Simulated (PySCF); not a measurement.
NICS in isomers of C7H11N3.

Definitions: NICS(0) = −σiso at the ring centroid; NICS(1) = −σiso and NICS(1)zz = −σzz at ±1 Å along the ring normal z. Level: GIAO PBE0/pcSseg-1 (PySCF, non-relativistic, gas phase) on the GFN2-xTB geometries, one conformer each. Atom numbers follow the mapped SMILES.

Problem. Order these rings by mean NICS(1)zz, lowest (most negative) first (ppm).
A. ring C1–C2–N3–N9–N10 in `[cH:1]1[cH:2][n:3]([CH:4]2[CH2:5][CH2:6][CH2:7][CH2:8]2)[n:9][n:10]1`
B. ring C3–N4–N5–C6–N7 in `[CH3:1][CH2:2][c:3]1[n:4][n:5][cH:6][n:7]1[CH:8]1[CH2:9][CH2:10]1`
C. ring C2–C3–N4–N5–C6–C7 in `[CH3:1][c:2]1[cH:3][n:4][n:5][cH:6][c:7]1[N:8]([CH3:9])[CH3:10]`
D. ring C5–C6–N7–N8–C9–N10 in `[CH3:1][C:2]([CH3:3])([CH3:4])[c:5]1[cH:6][n:7][n:8][cH:9][n:10]1`

Solution. A (-33.5), B (-28.6), D (-26.5), C (-25.1).

```
          SMILES                                                 ring  NICS(0)  NICS(1)  NICS(1)zz  HOMA  rms pucker (Å)  ring atoms with four or more neighbours
c1cn(C2CCCC2)nn1  5-membered ring with 3 N; formal bonds all aromatic    -12.9    -13.3      -33.5  0.95            0.00                                        0
  CCc1nncn1C1CC1  5-membered ring with 3 N; formal bonds all aromatic    -11.3    -11.2      -28.6  0.87            0.00                                        0
CC(C)(C)c1cnncn1  6-membered ring with 3 N; formal bonds all aromatic     -3.9    -11.0      -26.5  0.97            0.00                                        0
  Cc1cnncc1N(C)C  6-membered ring with 2 N; formal bonds all aromatic     -6.0    -10.8      -25.1  0.95            0.02                                        0
```

NICS(0) gives another order. The isotropic NICS(1) gives the same order. Over the 4 rings with a HOMA value its correlation coefficient with NICS(1)zz is 0.10. HOMA uses Krygowski's 1993 parameters. NICS(1) and NICS(1)zz are means over the two faces.

Run times: 4 timed runs behind this (PBE0/pcSseg-1 NMR shielding; inputs of 21 atoms) took 47 s to 2 min of wall time each, on one thread of Arm Neoverse N1 or Arm Neoverse V1 (where recorded). Some hosts were shared with other jobs.
